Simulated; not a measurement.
All-electron atom: neutral mendelevium in [Rn] 5f12 7s2 7p1 (not the ground configuration).

Calculated with a radial shooting solver on a logarithmic mesh with Libxc functionals: Dirac Kohn-Sham, PBE, spin-unpolarised, spherical densities, finite nucleus; open shells are shared between the two j in proportion to 2j + 1; Fermi nuclear charge, rms radius 5.89 fm (estimated from 0.836 A^(1/3) + 0.57 fm).

Energy parts (Ry):
total: -71621.7352
kinetic: 92847.7468
electron-nucleus: -189636.5536
Hartree: 26310.1828
exchange-correlation: -1143.1111

Orbitals (lengths in bohr, moments of r in powers of bohr):
orbital      occ.  eigenvalue (Ry)      <r>       <r^4>  small-component weight
1s1/2           2        -10714.04  0.01181   1.174e-07                1.59e-01
2s1/2           2        -2076.207  0.04866  0.00001510                3.82e-02
2p1/2           2        -2012.029  0.03877   8.324e-06                3.85e-02
2p3/2           4        -1559.410  0.05031  0.00001881                3.11e-02
3s1/2           2        -539.4942   0.1274   0.0005366                1.33e-02
3p1/2           2        -509.3395   0.1188   0.0004450                1.33e-02
3p3/2           4        -402.5332   0.1394   0.0008031                1.11e-02
3d3/2           4        -355.0716   0.1196   0.0004956                1.10e-02
3d5/2           6        -334.7122   0.1255   0.0005824                1.05e-02
4s1/2           2        -144.8898   0.2746     0.01041                5.00e-03
4p1/2           2        -130.7445   0.2712     0.01031                4.91e-03
4p3/2           4        -101.6207   0.3103     0.01736                4.07e-03
4d3/2           4        -79.30520   0.3037     0.01725                3.85e-03
4d5/2           6        -74.16461   0.3148     0.01976                3.66e-03
4f5/2           6        -44.75944   0.2970     0.01815                3.31e-03
4f7/2           8        -43.32283   0.3023     0.01935                3.24e-03
5s1/2           2        -33.78929   0.5567      0.1678                1.75e-03
5p1/2           2        -27.89194   0.5724      0.1924                1.65e-03
5p3/2           4        -20.28173   0.6542      0.3285                1.33e-03
5d3/2           4        -11.64540   0.7129      0.4993                1.10e-03
5d5/2           6        -10.52128   0.7406      0.5834                1.03e-03
6s1/2           2         -5.02330    1.221       3.998                4.29e-04
6p1/2           2         -3.23615    1.352       6.340                3.47e-04
6p3/2           4         -2.03102    1.624       13.60                2.38e-04
5f5/2     5.14286         -1.03202    1.028       3.535                5.75e-04
5f7/2     6.85714         -0.86626    1.063       4.239                5.45e-04
7s1/2           2         -0.46303    3.429       276.0                4.97e-05
7p1/2    0.333333         -0.19741    4.501       904.7                2.69e-05
7p3/2    0.666667         -0.12359    5.552        2118                1.77e-05

The highest occupied level is 7p3/2 at -1.682 eV. Summed over all electrons, <r^2> = 106.6 bohr^2, which gives a Langevin (diamagnetic) susceptibility term of -84.5 x 10^-6 cm^3/mol. The electron density at the nucleus is 1.328e+07 e/bohr^3. The density falls to 0.001 e/bohr^3 at r = 5.31 bohr.

Time and hardware: the calculation behind this needed 0.22 s (wall time) on one thread (processor not recorded).
